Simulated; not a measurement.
## Molecular dynamics of CH4ClF2NSn

input.yaml

```yaml
crystal:
  periodic: [false, false, false]
  atoms:
    - { symbol: F, position_ang: [0.564445, -1.814401, -0.954366] }
    - { symbol: C, position_ang: [0.387039, -1.410142, 0.36748] }
    - { symbol: F, position_ang: [1.613587, -0.918561, 0.763572] }
    - { symbol: "N", position_ang: [-0.553476, -0.392525, 0.535765] }
    - { symbol: Sn, position_ang: [-0.011438, 1.460856, -0.255602] }
    - { symbol: Cl, position_ang: [-2.029451, 2.123707, -1.32059] }
    - { symbol: H, position_ang: [0.157314, -2.332653, 0.950016] }
    - { symbol: H, position_ang: [-1.513998, -0.682708, 0.31955] }
    - { symbol: H, position_ang: [0.246369, 2.554419, 1.044883] }
    - { symbol: H, position_ang: [1.222608, 1.360809, -1.44771] }
basis:
  gaussian: { orbitals: def2-SVP }
hamiltonian:
  xc: pbe
  dispersion: d4
md:
  timestep: 2.0
  n_steps: 40
  ensemble: nvt_langevin
  temperature: 300.0
  initial_velocities: maxwell_boltzmann
  seed: 580332
  friction: 0.02
```

Run as:

```bash
$ dft run input.yaml --threads 2 --pin off --max-ram 3072MiB --backend cpu --events-out ev --progress --plain --runs-dir out
```

It starts from a relaxed structure.

Output, in part (step lines, the closing report, with atoms numbered from 0):

```
md step     0: t =     0.00 fs  T =   270.0 K  F+E_penalty+E_count = -26357.63487608 eV  E_kin = 0.349002 eV  (29 SCF iters)
[... lines left out ...]
Total energy: -26357.37205924 eV, -968.6155575087 hartree
Atom 0 at     0.750746    -1.783916    -0.956761 Å, force     0.061666     0.635185    -0.400594 eV/Å
Atom 1 at     0.368590    -1.420230     0.348369 Å, force     0.708350    -0.597091    -0.496575 eV/Å
Atom 2 at     1.512325    -1.071747     0.984277 Å, force     1.139975     0.352536     0.163374 eV/Å
Atom 3 at    -0.516432    -0.405511     0.495829 Å, force    -0.553597     2.008192    -0.234679 eV/Å
Atom 4 at     0.012873     1.508052    -0.278173 Å, force    -1.002288    -0.877052     0.044473 eV/Å
Atom 5 at    -2.134217     1.903693    -1.344719 Å, force     0.603647    -0.028199     0.108500 eV/Å
Atom 6 at     0.068669    -2.370377     0.724939 Å, force    -0.957836    -1.385778     0.974513 eV/Å
Atom 7 at    -1.503233    -0.566025     0.315628 Å, force    -0.286374    -0.412033    -0.142909 eV/Å
Atom 8 at     0.052824     2.689236     0.930885 Å, force     0.082581     0.220381     0.299188 eV/Å
Atom 9 at     1.342748     1.330368    -1.308735 Å, force     0.203876     0.083858    -0.315292 eV/Å
Dipole moment:     0.079052     0.180130     0.206125 e Å
```

The steps, from the saved trajectory:

| time (fs) | T (K) | potential energy less start (eV) |
| --- | --- | --- |
| 0.0 | 270 | 0.000 |
| 2.0 | 231 | 0.058 |
| 4.0 | 190 | 0.139 |
| 6.0 | 128 | 0.207 |
| 8.0 | 163 | 0.190 |
| 10.0 | 175 | 0.196 |
| 12.0 | 146 | 0.213 |
| 14.0 | 182 | 0.200 |
| 16.0 | 249 | 0.166 |
| 18.0 | 294 | 0.169 |
| 20.0 | 270 | 0.198 |
| 22.0 | 238 | 0.275 |
| 24.0 | 214 | 0.333 |
| 26.0 | 197 | 0.286 |
| 28.0 | 215 | 0.323 |
| 30.0 | 230 | 0.343 |
| 32.0 | 196 | 0.413 |
| 34.0 | 210 | 0.367 |
| 36.0 | 271 | 0.325 |
| 38.0 | 317 | 0.322 |
| 40.0 | 268 | 0.249 |
| 42.0 | 292 | 0.255 |
| 44.0 | 334 | 0.201 |
| 46.0 | 381 | 0.151 |
| 48.0 | 331 | 0.291 |
| 50.0 | 348 | 0.268 |
| 52.0 | 330 | 0.311 |
| 54.0 | 305 | 0.349 |
| 56.0 | 261 | 0.291 |
| 58.0 | 244 | 0.307 |
| 60.0 | 264 | 0.248 |
| 62.0 | 225 | 0.286 |
| 64.0 | 193 | 0.377 |
| 66.0 | 233 | 0.302 |
| 68.0 | 236 | 0.279 |
| 70.0 | 225 | 0.318 |
| 72.0 | 242 | 0.280 |
| 74.0 | 193 | 0.400 |
| 76.0 | 226 | 0.361 |
| 78.0 | 243 | 0.313 |
| 80.0 | 277 | 0.263 |

The run went to its last step. The mean temperature of the second half is 10 % below the set value. A step of 2 fs is long for free X–H stretches (periods near 10 fs) and can bias their spread and the temperature. A run of 0.08 ps of so small a system gives no equilibrium averages.

The same pairs are bonded in the first frame and the last. Pairs count as bonded within 1.25 times the sum of covalent radii (0.12 Å more for H–H).

Last frame:

```xyz
10
Properties=species:S:1:pos:R:3
F 0.751 -1.784 -0.957
C 0.369 -1.420 0.348
F 1.512 -1.072 0.984
N -0.516 -0.406 0.496
Sn 0.013 1.508 -0.278
Cl -2.134 1.904 -1.345
H 0.069 -2.370 0.725
H -1.503 -0.566 0.316
H 0.053 2.689 0.931
H 1.343 1.330 -1.309
```

Run time: 2.8 min on 2 threads of Arm Neoverse N1, with other jobs on the host, peak memory 0.17 GiB.
